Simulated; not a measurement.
Compare A (`N[SiH2][CH2][GeH3]`) with its isomer B (`C[NH][GeH2][SiH3]`).

Isolated molecules relaxed with PBE0-D4/def2-TZVP; ΔE leaves out vibrations. CCSD(T)/CBS is the MP2 limit (def2-TZVPP, def2-QZVPP) plus CCSD(T) − MP2 in def2-TZVPP, frozen cores. Functionals use def2-TZVPP. For Ge outer-core shells are correlated without core-valence functions, which leaves a few kJ/mol of doubt a bond. Scalar relativity is left out up to krypton. Each species was taken in one conformer, which may not be the lowest.

A:

Z-matrix (Å, degrees):
```
Si
C 1 1.872
N 1 1.718 2 115.9
H 1 1.489 2 108.9 3 120.9
H 1 1.488 2 107.6 3 -119.6
Ge 2 1.957 1 113.2 3 48.6
H 2 1.095 1 109.2 3 169.5
H 2 1.094 1 110.6 3 -72.7
H 3 1.006 1 121.3 2 -77.1
H 3 1.006 1 121.5 2 73.7
H 6 1.540 2 111.1 1 165.3
H 6 1.539 2 110.2 1 -74.3
H 6 1.541 2 110.1 1 45.1
```

B:

Z-matrix (Å, degrees):
```
C
N 1 1.450
H 1 1.100 2 115.0
H 1 1.094 2 110.1 3 121.9
H 1 1.094 2 109.5 3 -120.8
Ge 2 1.846 1 117.9 3 67.2
H 2 1.011 1 111.5 3 -65.1
Si 6 2.398 2 113.7 1 -58.6
H 6 1.542 2 106.0 1 62.3
H 6 1.540 2 106.5 1 179.4
H 8 1.489 6 110.0 2 -63.8
H 8 1.488 6 111.1 2 176.0
H 8 1.488 6 110.6 2 55.7
```

(1) Which is lower in electronic energy at CCSD(T)/CBS, and by how much? (Estimate.)

(2) Give E(B) − E(A) in kcal/mol with CCSD(T)/def2-TZVPP, PBE-D4, HF/def2-TZVPP, r2SCAN-D4, PBE0-D4, CCSD/def2-TZVPP, B2PLYP. (Best estimate.)

Largest T1 diagnostic: 0.012.

Answers

(1) The calculation gave: A, by 26.7 kcal/mol.

(2) The program gave: CCSD(T)/def2-TZVPP 25.7, PBE-D4 22.2, HF/def2-TZVPP 25.8, r2SCAN-D4 25.4, PBE0-D4 24.0, CCSD/def2-TZVPP 25.9, B2PLYP 25.4. None reverses the order clearly.

From PBE to PBE0 (25 % exact exchange), in def2-TZVPP and without D4, E(B) − E(A) moves by +1.9 kcal/mol.

Wall-clock times of runs on species here (13 atoms): PBE-D4/def2-TZVPP single point (2 runs), 1.1 to 2.6 s each; PBE0-D4/def2-TZVPP single point (2 runs), 1.4 to 3.4 s each; r2SCAN-D4/def2-TZVPP single point (2 runs), 1.8 to 5.5 s each; MP2/def2-QZVPP single point (2 runs), 10 to 34 s each; PBE0-D4/def2-TZVP relaxation (2 runs), 9.5 to 55 s each; CCSD(T)/def2-TZVPP single point (2 runs), 78 s to 3.9 min each. They ran on 4 threads of AMD EPYC 9R45 or Arm Neoverse V2. The hosts were shared, so the times are rough. The program was a development build.
